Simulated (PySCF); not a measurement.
ClIn, charge +1, doublet, geometry from GFN2-xTB (such geometries of metal compounds can be far from the true shape) (a state made from the parent by changing its charge; the spin is typed, not shown lowest) (all electrons, no relativity).

Input for PySCF:
```python
from pyscf import gto, scf, dft

mol = gto.M(
    atom='''
In   -0.00000000   -0.00000000   -0.64646640
Cl    0.00000000    0.00000000    1.86334432
''',
    basis='sto-3g',
    charge=1,
    spin=1,
    verbose=4,
)

mf = dft.UKS(mol)
mf.xc = 'b3lyp'
mf.kernel()
mf.analyze()
```

Problem. What does this run give for the number of basis functions, total energy, <S^2>, nuclear repulsion energy, HOMO energy?

Solution. 
| Property | Value |
|---|---|
| number of basis functions | 36 |
| total energy | -6139.8197 Eh |
| <S^2> | 0.755 |
| nuclear repulsion energy | 175.6326 Eh |
| HOMO energy | -11.91 eV |

These values belong to the state on which the SCF converged, which isn't shown to be the lowest.
